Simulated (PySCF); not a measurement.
# Computed structure and properties of Lu(CN)3

System: Lu(CN)3 (singlet in the valence; each metal's 4f electrons, 14 of them, lie in its core potential, out of spins and levels); start: template (D3h). Method: PySCF 2.14.0, RKS PBE0, Lu lcecp-1-SVP with ECP60, C def2-SVP, N def2-SVP; non-relativistic Hamiltonian with scalar-relativistic core potentials where named; density fitting; no spin-orbit coupling.

Input of the relaxation:

```python
mol = gto.M(atom='''
Lu     0.00000     0.00000    -0.00000
C      2.37973     0.00000    -0.00000
N      3.54976     0.00001    -0.00000
C     -1.18987     2.06090    -0.00000
N     -1.77488     3.07418    -0.00000
C     -1.18986    -2.06091     0.00000
N     -1.77487    -3.07418     0.00000''',
    basis={'Lu': 'lcecp-1-SVP', 'C': 'def2-SVP', 'N': 'def2-SVP'},
    ecp={'Lu': 'lcecp-1-SVP'},
    charge=0, spin=0)
mf = dft.RKS(mol, xc='PBE0')
mf.grids.atom_grid = (50, 194)  # f atoms: unpruned, at least (60, 302)
mf = mf.density_fit()  # fitting sets: Lu AutoAux, C def2-universal-JKFIT, N def2-universal-JKFIT
mf.conv_tol = 1e-08; mf.max_cycle = 55
mf.kernel(dm0)  # dm0: converged density of the start geometry
# quasi-Newton relaxation in Cartesian coordinates to a largest gradient under 0.00045 Eh/bohr, steps kept in the point group
```

Run from Python with OMP_NUM_THREADS=2; the lines above give its settings. Where DIIS fails, smearing, a level shift and second-order steps follow.
It took 28 s on 2 threads of Arm Neoverse V1 (shared host), from the converged density of the start.

Course of the relaxation:

```tsv
step	energy above end (eV)	largest force component within the symmetry (eV/Å)
0	0.1399	0.521
1	0.0418	0.762
2	0.0118	0.964
3	0.0003	0.166
4	0.0000	0.020
5	0.0000	0.001
```

Relaxed geometry (D3h):

```xyz
7

Lu    0.0000    0.0000    0.0000
C     2.2911    0.0000    0.0000
N     3.4570    0.0000    0.0000
C    -1.1455    1.9841    0.0000
N    -1.7285    2.9939    0.0000
C    -1.1455   -1.9841    0.0000
N    -1.7285   -2.9939    0.0000
```

```tsv
contact	Å
Lu1–C2 (CN)	2.291
Lu1–C4 (CN)	2.291
Lu1–C6 (CN)	2.291
```

On the finer grid (75, 302):

```yaml
HOMO: -10.01 eV
LUMO: -3.68 eV
Dipole_about_the_centre_of_mass: 0.00 D
Set_of_Mulliken_populations_of_Lu1_outside_the_core_potential: s 2.40, p 6.29, d 0.94, f 0.03
D3_BJ_dispersion_energy_not_in_the_energies: -0.153 eV
```

| atom | Mulliken (e) | Löwdin (e) | spin (e) |
| --- | --- | --- | --- |
| Lu1 | 1.34 | 0.80 | 0.00 |
| C2 | -0.36 | -0.26 | 0.00 |
| N3 | -0.08 | -0.01 | 0.00 |
| C4 | -0.36 | -0.26 | 0.00 |
| N5 | -0.08 | -0.01 | 0.00 |
| C6 | -0.36 | -0.26 | 0.00 |
| N7 | -0.08 | -0.01 | 0.00 |

The 4f levels lie in the core potential and are missing.

On the grid (50, 194), as all that follows. Harmonic modes: a minimum within the noise of the softest modes; lowest 24 cm⁻¹ (negative: unstable), highest 2292 cm⁻¹, zero-point energy 0.565 eV.

Taking off one CN (charge -1, singlet; the rest: singlet) in vacuum, both parts rigid, costs 9.23 eV; the small basis without counterpoise inflates it. Most of it is the attraction of opposite charges; other ways to part are cheaper, and one spin state was tried for the rest.

Rigid scan of CN along the line from its metal:

```tsv
distance to C2 (Å)	energy (eV)
1.99	0.774
2.09	0.302
2.19	0.067
2.29	0.000
2.39	0.052
2.49	0.187
2.69	0.601
2.99	1.365
3.39	2.360
3.89	3.372
```

One start shape was tried, so this needn't be the lowest isomer.

An lcecp potential fixes the number of 4f electrons, so in runs with it no electron can move into or out of that shell.
